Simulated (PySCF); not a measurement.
C₄H₁₂O₂Si₂.
Numbering: `[SiH3:1][O:2][C@@H:3]1[CH2:4][SiH2:5][CH2:6][CH2:7][O:8]1` (hydrogens: H9, H10, H11 on Si1; H12 on C3; H13, H14 on C4; H15, H16 on Si5; H17, H18 on C6; H19, H20 on C7)

Computed, not measured: PBE0-D3(BJ)/def2-SVP geometry optimisation, gas phase in PySCF.

Task: What internal coordinates does the optimisation give?

Result: 
```tsv
bond	length (Å)
Si1–O2	1.679
O2–C3	1.401
C3–C4	1.525
C4–Si5	1.888
Si5–C6	1.888
C6–C7	1.526
C7–O8	1.417
C3–O8	1.401
Si1–H9, Si1–H10, Si1–H11	1.492
C3–H12	1.106
C4–H13	1.102
C4–H14	1.100
Si5–H15	1.496
Si5–H16	1.494
C6–H17	1.102
C6–H18	1.104
C7–H19	1.100
C7–H20	1.105
```

Bonds in one row agree within 0.01 Å and their mean is given. A selection of angles:
```tsv
angle	degrees
O2–Si1–H9	111.9
O2–Si1–H10	106.0
O2–Si1–H11	109.6
H9–Si1–H10	109.3
H10–Si1–H11	110.6
Si1–O2–C3	121.9
O2–C3–C4	108.3
O2–C3–O8	111.5
O2–C3–H12	109.6
C4–C3–O8	114.0
C4–C3–H12	110.0
O8–C3–H12	103.4
C3–C4–Si5	110.8
C3–C4–H13	108.3
C3–C4–H14	109.0
Si5–C4–H13	108.0
Si5–C4–H14	113.1
H13–C4–H14	107.6
C4–Si5–C6	101.4
C4–Si5–H15	111.1
C4–Si5–H16	112.5
C6–Si5–H15	112.0
C6–Si5–H16	111.4
H15–Si5–H16	108.4
Si5–C6–C7	109.8
Si5–C6–H17	112.2
Si5–C6–H18	108.3
C7–C6–H17	109.7
C7–C6–H18	109.7
H17–C6–H18	107.0
C6–C7–O8	114.1
C6–C7–H19	110.9
C6–C7–H20	109.8
O8–C7–H19	104.6
O8–C7–H20	110.0
H19–C7–H20	107.0
C3–O8–C7	117.6
```

Torsions: Si1–O2–C3–C4 -174° (antiperiplanar); O2–C3–C4–Si5 -70° (synclinal); C3–C4–Si5–C6 -43° (synclinal); C4–Si5–C6–C7 43° (synclinal); Si5–C6–C7–O8 -55° (synclinal); C6–C7–O8–C3 68° (synclinal); O2–C3–O8–C7 56° (synclinal).

Si1 (oxygen-bound silicon) is distorted tetrahedral (angles from 106.0° to 111.9°). Si5 (SiH2 silicon) is distorted tetrahedral (angles from 101.4° to 112.5°). The 6-membered ring C3–C4–Si5–C6–C7–O8 has internal angles of 101.4° to 117.6°; it is puckered, 0.23 Å rms from its mean plane, widest ring torsion 68°. O8 (cyclic ether oxygen) is bent (angle 117.6°). Of the pairs four or more bonds apart, Si1···H20 is among the closest relative to their van der Waals radii: 3.04 Å, 92 % of the sum of Bondi's values.

Point group: C1 (no symmetry element, even within 0.4 Å). Whether it is a minimum is left open (no frequencies). The numbers are those of one conformer.

Time and hardware: the PBE0-D3(BJ)/def2-SVP geometry optimisation behind this (20 atoms in its input) took 4.4 min on one thread of Arm Neoverse N1, with a peak memory of 0.88 GiB. The host was shared with other jobs, which can slow a run.
